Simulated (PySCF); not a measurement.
# Calculated properties of `C(#C)C[AsH2]`

Species: C₃H₅As.
SMILES with atom numbers: `[CH:1]#[C:2][CH2:3][AsH2:4]` (hydrogens: H5 on C1; H6, H7 on C3; H8, H9 on As4)

Structural features include: alkyne.

From PBE0-D3(BJ)/def2-SVP geometry optimisation, gas phase (PySCF):

| Property | Result |
| --- | --- |
| Point group | Cs |
| Rotational constants A, B, C | 18.118, 2.055, 1.901 GHz |

**wB97X-D/def2-SVPD ground state, ΔSCF and vertical TDDFT (core frozen in the response) (PySCF)**

| Property | Result |
| --- | --- |
| Dipole moment | 0.28 D |
| HOMO energy | -8.87 eV |
| LUMO energy | 1.59 eV |
| HOMO–LUMO gap | 10.46 eV |
| Lowest singlet excitation | 6.16 eV (201 nm, f = 0.090) |
| Strongest line among the 10 lowest singlet transitions | S4 at 6.52 eV (190 nm, f = 0.118) |
| Lowest triplet excitation (Tamm–Dancoff) | 5.04 eV |
| Static isotropic polarisability | 68.4 au |
| Vertical ionisation energy | 9.23 eV |
| Electronic spatial extent ⟨r²⟩ about the centre of nuclear charge | 598 bohr² |

From HF/pcSseg-2 ground state and GIAO shieldings, non-relativistic (PySCF):

| Property | Result |
| --- | --- |
| 13C chemical shifts (computed TMS as zero) by class | 86.5 (C2), 79.5 (C1), 3.3 (C3) ppm |
| 1H chemical shifts (computed TMS as zero) by class | 3.51 (H8/H9), 2.53 (H5), 1.72 (H6/H7) ppm |
| Isotropic shieldings of nuclei other than C and H, by class | 1681 (As4) ppm |

**B3LYP/pcJ-1 As:pcSseg-1 indirect spin-spin coupling, non-relativistic, gas phase (PySCF)**

| Item | Value |
| --- | --- |
| Largest of the computed one-bond spin–spin couplings (means over like bonds) | 13C–1H +274.2 (C1–H5), 13C–13C +214.3 (C1–C2), 13C–1H +146.3 (C3–H6 and 1 like it), 13C–13C +79.7 (C2–C3) Hz |

Monoisotopic mass (most abundant isotopes): 115.9607 u.

The rotational constants make it an asymmetric top with κ = (2B − A − C)/(A − C) = -0.98, nearer the prolate limit (−1). S1 lies 4.30 eV below the HOMO–LUMO gap; its leading configuration is HOMO→LUMO, weight 0.86. The vertical singlet–triplet gap S1 − T1 is 1.12 eV (TDDFT singlet less Tamm–Dancoff triplet; S1: HOMO→LUMO, weight 0.86; T1: HOMO→LUMO, weight 0.56).

The calculation is non-relativistic and has no spin–orbit coupling, an omission that weighs most on arsenic. Atoms bound to As lack the heavy atom's spin–orbit term in their shielding, so their NMR values are less reliable.

The values belong to the conformer `[CH:1]#[C:2][CH2:3][AsH2:4]`: H–As4–C3–C2 -46°, H–As4–C3–C2 46°.

Timing: 4 timed runs behind this (inputs of 9 atoms) needed 14 to 35 s of wall time each, on one thread (processor not recorded). Among them: PBE0-D3(BJ)/def2-SVP geometry optimisation, 14 s; HF/pcSseg-2 NMR shielding, 14 s; TDDFT wB97X-D/def2-SVPD, 35 s. Each time covers all that its run computed.
